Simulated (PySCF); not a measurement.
**Substituent effects on chemical shifts**

Parent skeleton `[BH:1]1[CH2:2][CH2:3][CH2:4][CH2:5][CH2:6]1`; one hydrogen on atom 3 is replaced by X. Hydrogens on one atom are averaged.

[PySCF 2.14.0 with density-fitted response routines: NMR shieldings at PBE0/pcSseg-1/GIAO; geometry: PBE0-D3(BJ)/def2-SVP; single conformer; gas phase; rapidly exchanging positions averaged; no relativistic terms]

Chemical shifts δ = σref − σ; BF3·OEt2 for $^{11}$B; $^{13}$C and $^{1}$H vs TMS, all at this level.

Parent (X = H): B1 87.2, C2 30.6, C3 25.4, C4 29.7, C5 25.4, C6 30.6, H(B1) 7.58, H(C2) 1.43, H(C3) 1.55 ppm. Effects are Δδ = δ(X) − δ(H), positive for deshielding.

(1) Give Δδ (ppm) for X = OiPr, vinyl, BCl2, OCH3, CH2SiH3, SCH3, CH2Cl, NHSiH3.

(2) Which position responds most, and to which substituents?

Answers

(1) 
```tsv
X	SMILES	B1	C2	C3	C4	C5	C6	H(B1)	H(C2)	H(C3)
OiPr	CC(C)O[C@@H]1CBCCC1	+0.4	+6.9	+47.3	+7.5	-0.9	-0.5	+0.03	+0.26	+1.66
vinyl	C=C[C@H]1CBCCC1	-0.2	+7.2	+13.7	+0.9	-0.2	-0.1	+0.03	-0.07	+0.43
BCl2	ClB(Cl)[C@@H]1CBCCC1	-3.6	+0.6	+12.6	+3.8	-0.4	-1.1	+0.08	-0.02	+0.46
OCH3	CO[C@H]1CBCCC1	+0.6	+4.8	+53.3	+7.1	-1.3	-0.6	+0.02	+0.24	+1.46
CH2SiH3	[SiH3]C[C@H]1CBCCC1	-0.1	+6.8	+9.8	+11.5	+0.4	-0.4	+0.00	-0.17	-0.21
SCH3	CS[C@@H]1CBCCC1	+0.8	+4.8	+19.1	+6.0	+1.1	-1.3	+0.05	+0.27	+0.78
CH2Cl	ClC[C@H]1CBCCC1	-0.3	+3.7	+14.3	+4.5	+0.0	-0.4	+0.02	+0.07	-0.12
NHSiH3	[SiH3]N[C@@H]1CBCCC1	-0.3	+13.6	+28.5	+10.6	-0.3	-0.8	+0.00	+0.06	+0.92
```

(2) C3: from +9.8 ppm with CH2SiH3 to +53.3 ppm with OCH3.

Run times: 9 timed runs behind this (PBE0/pcSseg-1 NMR shielding; inputs of 17 to 27 atoms) took 15 s to 2.3 min of wall time each (median 54 s), on one thread of various Arm Neoverse and Intel Xeon processors (where recorded). Some hosts were shared with other jobs, which can slow a run.
